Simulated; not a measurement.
B, configuration [He] 2s2 2p1 (the NIST ground configuration).

All-electron calculation, Dirac Kohn-Sham, LDA (Slater exchange, Perdew-Wang correlation), spin-unpolarised, spherical densities, point nucleus; open shells are shared between the two j in proportion to 2j + 1. Program: a radial shooting solver on a logarithmic mesh with Libxc functionals.

Energy parts (hartree):
| part | energy |
|---|---|
| total | -24.35062 |
| kinetic | 24.18235 |
| electron-nucleus | -56.51525 |
| Hartree | 11.50619 |
| exchange-correlation | -3.52391 |

Orbitals (lengths in bohr, moments of r in powers of bohr; r(90%) holds 90 % of the orbital's charge):
\begin{tabular}{lrrrrr}
orbital & occ. & eigenvalue (hartree) & r(90%) & <r^2> & <r^4> \\ \hline
1s1/2 & 2 & -6.56591 & 0.598 & 0.1500 & 0.06005 \\
2s1/2 & 2 & -0.34484 & 3.15 & 4.670 & 42.57 \\
2p1/2 & 0.333333 & -0.13661 & 3.95 & 6.800 & 112.7 \\
2p3/2 & 0.666667 & -0.13649 & 3.95 & 6.806 & 112.9 \\
3s1/2 & 0 & -0.00578 & 16.9 & 130.9 & 41250 \\
\end{tabular}

The highest occupied level is 2p3/2 at -3.714 eV. For comparison, the ionisation energy in NIST's Atomic Spectra Database is 8.298 eV (measured). In exact Kohn-Sham theory the highest level is minus the ionisation energy, but local and semilocal functionals leave it too shallow, through self-interaction and a potential that decays too fast; potentials with the right tail come closer.

Beside tabulated values, note that spin-unpolarised runs miss the spin-polarisation part of the exchange energy of open shells.

Time and hardware: the calculation behind this took 0.08 s of wall time on one thread (processor not recorded).
